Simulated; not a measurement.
Reactions of CH₃BrOSi, SMILES `Br[SiH]1CO1`.

Computed with an electronic-structure code on PBE0-D4/def2-TZVP structures; ΔE is electronic, products minus reactants. CCSD(T)/CBS is the MP2 limit (def2-TZVPP, def2-QZVPP) plus CCSD(T) − MP2 in def2-TZVPP, frozen cores. Functionals use def2-TZVPP. B3LYP here is the variant with VWN-RPA as its local correlation; programs differ in this. For As, Br, Ge outer-core shells are correlated without core-valence functions, which leaves a few kJ/mol of doubt a bond. Scalar relativity is left out up to krypton. Each species was taken in one conformer, which may not be the lowest.

```json
{"reaction": "`Br[SiH]1CO1` + `FB(F)Br` → `F[SiH]1CO1` + `FB(Br)Br`", "B2PLYP (kcal/mol)": "6.5", "ωB97X-V (kcal/mol)": "6.9", "B3LYP-D4 (kcal/mol)": "7.0", "PBE0-D4 (kcal/mol)": "7.9", "CCSD(T)/CBS(def2) (kcal/mol)": "6.2"}
{"reaction": "`Br[SiH]1CO1` + `[AsH3]` → `[AsH2][SiH]1CO1` + HBr", "B2PLYP (kcal/mol)": "16.1", "ωB97X-V (kcal/mol)": "16.1", "B3LYP-D4 (kcal/mol)": "15.3", "PBE0-D4 (kcal/mol)": "14.5", "CCSD(T)/CBS(def2) (kcal/mol)": "15.7"}
{"reaction": "`Br[SiH]1CO1` + `[F][GeH2][SiH2]Cl` → `Cl[SiH2][SiH]1CO1` + `[F][GeH2][Br]`", "B2PLYP (kcal/mol)": "4.9", "ωB97X-V (kcal/mol)": "4.7", "B3LYP-D4 (kcal/mol)": "4.8", "PBE0-D4 (kcal/mol)": "4.4", "CCSD(T)/CBS(def2) (kcal/mol)": "5.8"}
{"reaction": "`Br[SiH]1CO1` + `B[SiH](C)C` → `B[SiH]1CO1` + `C[SiH](C)Br`", "B2PLYP (kcal/mol)": "-5.8", "ωB97X-V (kcal/mol)": "-5.1", "B3LYP-D4 (kcal/mol)": "-6.2", "PBE0-D4 (kcal/mol)": "-6.3", "CCSD(T)/CBS(def2) (kcal/mol)": "-5.5"}
{"reaction": "`Br[SiH]1CO1` + `C=C([SiH3])SS` → `SS[SiH]1CO1` + `C=C([SiH3])Br`", "B2PLYP (kcal/mol)": "12.7", "ωB97X-V (kcal/mol)": "13.1", "B3LYP-D4 (kcal/mol)": "12.7", "PBE0-D4 (kcal/mol)": "13.7", "CCSD(T)/CBS(def2) (kcal/mol)": "13.1"}
```

Largest T1 diagnostic: 0.018, for `B[SiH]1CO1`.

Wall times of runs on species here (2 to 13 atoms): PBE0-D4/def2-TZVPP single point (16 runs), 0.35 to 4.4 s each on 2 to 4 threads; wB97X-V/def2-TZVPP single point (16 runs), 0.8 to 10 s each on 2 to 4 threads; CCSD(T)/def2-TZVPP single point (16 runs), 0.89 s to 3.1 min each on 2 to 4 threads; CCSD(T)/def2-QZVPP single point (2 runs), 6.5 s to 2.5 min each on 2 threads. They ran on various AMD EPYC, Arm Neoverse and Intel Xeon processors (where recorded). Some hosts were shared, and the program was a development build.
